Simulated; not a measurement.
Minus the highest occupied eigenvalue as an estimate of the ionisation energy, Tl to Tl19+. The LB94 potential has the -1/r tail that LDA and GGA lack but no energy functional. Method: scalar-relativistic Kohn-Sham, LB94 model potential, spin-polarised, spherical densities, finite nucleus; open shells are filled with parallel spins first (spin-orbit coupling, left out, can overturn this in heavy ions); Fermi nuclear charge, rms radius 5.4759 fm; computed with a radial shooting solver on a logarithmic mesh with Libxc functionals.

species           configuration     HOMO  -e(HOMO) (eV)  <r> (bohr)  IE, NIST (eV)       kind
Tl                     [Hg] 6p1    6p up          6.235        3.41          6.108       exp.
Tl+                        [Hg]       6s         22.579        2.31         20.428       exp.
Tl2+         [Xe] 4f14 5d10 6s1    6s up         32.625        2.21         29.852       exp.
Tl3+             [Xe] 4f14 5d10       5d         52.729        1.34          51.14       exp.
Tl4+              [Xe] 4f14 5d9  5d down         68.219        1.30           62.6       exp.
Tl5+              [Xe] 4f14 5d8  5d down         84.592        1.26             80     theory
Tl6+              [Xe] 4f14 5d7  5d down         101.79        1.23             98     theory
Tl7+              [Xe] 4f14 5d6  5d down         119.81        1.19            116     theory
Tl8+              [Xe] 4f14 5d5    5d up         139.79        1.18            135     theory
Tl9+              [Xe] 4f14 5d4    5d up         158.94        1.15            158     theory
Tl10+             [Xe] 4f14 5d3    5d up         178.70        1.13            177     theory
Tl11+             [Xe] 4f14 5d2    5d up         199.07        1.10            198     theory
Tl12+             [Xe] 4f14 5d1    5d up         220.07        1.08            218  semi-emp.
Tl13+                 [Xe] 4f14       5p         315.71       0.923            307  semi-emp.
Tl14+    [Kr] 4d10 4f14 5s2 5p5  5p down         340.50       0.911            340     theory
Tl15+    [Kr] 4d10 4f14 5s2 5p4  5p down         365.86       0.899            366     theory
Tl16+    [Kr] 4d10 4f14 5s2 5p3    5p up         392.57       0.892            392     theory
Tl17+    [Kr] 4d10 4f14 5s2 5p2    5p up         418.57       0.881            439     theory
Tl18+    [Kr] 4d10 4f14 5s2 5p1    5p up         445.10       0.871            467     theory
Tl19+        [Kr] 4d10 4f14 5s2       5s         540.13       0.794            520     theory

Reference values: NIST Atomic Spectra Database (exp. = measured, semi-emp. = semi-empirical, theory = theoretical value adopted there). Open shells are spherical and high-spin; term and fine-structure splittings are not resolved. Spin-orbit splitting is averaged out at the scalar-relativistic level.

Cost: 20 timed runs behind this took 0.31 to 5.6 s of wall time each (median 0.34 s), on one thread (processor not recorded).
